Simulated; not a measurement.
Cm36+, configuration [Kr] 4d10 4f14 (the NIST ground configuration).

Calculated with a radial shooting solver on a logarithmic mesh with Libxc functionals: Dirac Kohn-Sham, PBEsol, spin-unpolarised, spherical densities, point nucleus.

Energy parts (hartree):
| part | energy |
|---|---|
| total | -30717.4042 |
| kinetic | 38792.4441 |
| electron-nucleus | -77663.6304 |
| Hartree | 8619.0990 |
| exchange-correlation | -465.3169 |

Orbitals (lengths in bohr, moments of r in powers of bohr; r(90%) holds 90 % of the orbital's charge):
orbital,occ.,eigenvalue (hartree),r(90%),<r>,small-component weight
1s1/2,2,-4770.185,0.0238,0.01278,1.41e-01
2s1/2,2,-940.4842,0.0839,0.05280,3.36e-02
2p1/2,2,-909.4901,0.0724,0.04251,3.37e-02
2p3/2,4,-735.0024,0.0867,0.05331,2.80e-02
3s1/2,2,-271.6199,0.203,0.1376,1.16e-02
3p1/2,2,-257.6119,0.195,0.1289,1.16e-02
3p3/2,4,-216.7758,0.222,0.1482,9.90e-03
3d3/2,4,-195.1517,0.198,0.1273,9.79e-03
3d5/2,6,-187.0535,0.205,0.1329,9.38e-03
4s1/2,2,-100.4142,0.422,0.2952,4.39e-03
4p1/2,2,-94.01357,0.423,0.2923,4.29e-03
4p3/2,4,-82.81464,0.471,0.3277,3.66e-03
4d3/2,4,-72.78701,0.472,0.3205,3.46e-03
4d5/2,6,-70.71337,0.485,0.3304,3.32e-03
4f5/2,6,-57.57017,0.473,0.3103,3.00e-03
4f7/2,8,-56.98779,0.478,0.3148,2.94e-03

The highest occupied level is 4f7/2 at -1550.7 eV. Summed over all electrons, <r^2> = 4.090 bohr^2, which gives a Langevin (diamagnetic) susceptibility term of -3.24 x 10^-6 cm^3/mol. For comparison, the ionisation energy in NIST's Atomic Spectra Database is 1480 eV (theoretical). In exact Kohn-Sham theory the highest level is minus the ionisation energy, but local and semilocal functionals leave it too shallow, through self-interaction and a potential that decays too fast; potentials with the right tail come closer. The density falls to 0.001 e/bohr^3 at r = 1.04 bohr.

Timing: the run behind this took 0.18 s (wall time) on one thread (processor not recorded).
